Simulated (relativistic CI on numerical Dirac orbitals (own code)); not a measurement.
Method of calculation: Dirac-Coulomb-Breit CI, KLI orbitals optimised for each configuration, model QED, unscaled Slater integrals (own radial code, finite nucleus).

The strongest absorption lines from the ground level of an ion, among the configurations computed and to levels below about 3690 eV (vacuum wavelength in Å, gf): 3.4740 (0.1), 3.4842 (0.79), 3.4859 (0.56), 3.4934 (0.39), 3.4970 (0.086), 15.782 (1.9), 16.573 (1.3), 17.179 (0.12).

Question: Which ion is it?
A. No⁷⁷⁺
B. Cm⁷¹⁺
C. Cm⁷³⁺
D. Th⁶⁵⁺

Answer: B. Cm⁷¹⁺ has 25 electrons and the ground level 3s²3p⁶3d⁷ ⁴F9/2; the strongest line goes to 3s²3p⁵3d⁸ ²F°7/2. The pattern of lines fixes the number of electrons, and along that sequence the line energies rise steadily with the charge (about as its square where n changes within one kind of shell, about linearly where n is kept but much faster in heavy ions where fine structure, which grows about as Z⁴, sets the gap, and irregularly where shells cross), which fixes Z. Configurations outside the model, such as inner-shell arrays, can give stronger lines. At this charge energies of transitions that change n are usually good to better than 1 %, and those within a shell (Δn = 0) to a few per cent.

LS names give the leading component of a level, which can be under half, so a name can repeat, a term be missing and a line seem to break the LS rules.

The calculation behind this took 1.6 s on one thread (processor not recorded).
